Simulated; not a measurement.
A set of 12 reactions (ligand exchange), with CCSD(T)/CBS values in kJ/mol:

| reaction | ΔE |
| --- | --- |
| `FC1([SiH3])COC1` + `N=[C](O)[GaH2]` → `O/[C]([GaH2])=N/[SiH3]` + `FC1COC1` | -82.5 |
| `[F][Ga]([F])[Br]` + CH₃OH → `C[O][Ga]([F])[F]` + HBr | 69.6 |
| `C#C[Si](F)(F)Cl` + HCl → `F[Si](F)(Cl)Cl` + `C#C` | -53.8 |
| `N[SiH2][TeH]` + PH₃ → `P[TeH]` + `N[SiH3]` | 37.3 |
| `C[SiH2]BN` + `OCF` → `NBOCF` + `C[SiH3]` | -132.2 |
| `N[SiH](F)CCl` + `C=N` → `C=N[SiH](F)CCl` + NH₃ | 17.8 |
| `BC[SiH](O)F` + `[OH][GeH3]` → `O[SiH](F)[O][GeH3]` + `BC` | -119.5 |
| `C[NH][GaH2]` + CH₃OH → `C[O][GaH2]` + CH₃NH₂ | -8.4 |
| `C[B](C)[GeH3]` + H₂Se → `C[B]([GeH3])[SeH]` + CH₄ | -97.7 |
| `F[Si](Cl)(Cl)[O][GeH3]` + `O[SiH](O)F` → `O[SiH](F)[O][GeH3]` + `O[Si](F)(Cl)Cl` | 6.5 |
| `C[SiH2]BN` + `NC=O` → `NBNC=O` + `C[SiH3]` | -99.5 |
| `CB(O)[SiH2][SiH3]` + H₂S → `CB(O)S` + `[SiH3][SiH3]` | -87.2 |

Gas-phase electronic energies from the program, PBE0-D4/def2-TZVP geometries. CCSD(T)/CBS is the MP2 limit (def2-TZVPP, def2-QZVPP) plus CCSD(T) − MP2 in def2-TZVPP, frozen cores. This one scheme is used for every species. Functionals use def2-TZVPP. B3LYP here is the variant with VWN-RPA as its local correlation; programs differ in this. Elements past krypton have def2 core potentials. For Br, Ga, Ge, Se, Te outer-core shells are correlated without core-valence functions, which leaves a few kJ/mol of doubt a bond. Scalar relativity is left out up to krypton. One conformer a species, not always the lowest.

Task: Give the mean, mean absolute and largest difference (level minus CCSD(T)/CBS, kJ/mol) for: PBE-D4, PBE0-D4, B3LYP-D4, ωB97X-V, ωB97M-V, B2PLYP, PBE, B3LYP, HF/def2-TZVPP, MP2/def2-TZVPP, CCSD(T)/def2-TZVPP, HF/def2-QZVPP, SCS-MP2/def2-QZVPP, HF/CBS(def2). (Estimate.)

Result: Computed: 
```tsv
level	mean	mean absolute	largest
PBE-D4	4.4	5.4	17.2
PBE0-D4	2.9	3.7	9.5
B3LYP-D4	-0.5	2.2	-5.1
ωB97X-V	0.5	2.4	8.8
ωB97M-V	0.0	3.0	9.0
B2PLYP	-2.1	2.7	-7.1
PBE	4.2	5.5	17.2
B3LYP	-0.8	3.4	8.6
HF/def2-TZVPP	-6.1	10.9	-24.8
MP2/def2-TZVPP	-2.8	3.5	-6.8
CCSD(T)/def2-TZVPP	-0.5	1.5	-4.2
HF/def2-QZVPP	-6.5	11.3	-26.4
SCS-MP2/def2-QZVPP	-3.0	3.2	-7.4
HF/CBS(def2)	-6.5	11.3	-26.7
```

The largest T1 diagnostic in the set is 0.016, for `NC=O` (customary mark 0.02).

CCSD(T)/CBS is a level of theory with its own doubt, and the functionals carry their triple-zeta basis error, so these figures describe this set and don't rank the functionals.

Wall times of runs on species here (2 to 14 atoms): PBE-D4/def2-TZVPP single point (44 runs), 0.2 to 7 s each on 2 to 4 threads, plus one NVIDIA H100 GPU for 2 of the runs; B97M-V/def2-TZVPP single point (36 runs), 0.55 to 20 s each on 2 to 4 threads, plus one NVIDIA H100 GPU for one of the runs; CCSD(T)/def2-TZVPP single point (44 runs), 0.25 s to 10 min each on 2 to 4 threads, plus one NVIDIA H100 GPU for 4 of the runs; PBE0-D4/def2-TZVP vibrational analysis (36 runs), 1.5 s to 5.2 min each on 2 to 4 threads, plus one NVIDIA H100 GPU for 2 of the runs. They ran on various AMD EPYC, Arm Neoverse and Intel Xeon processors (where recorded). Some hosts and some GPUs were shared, and the program was a development build.
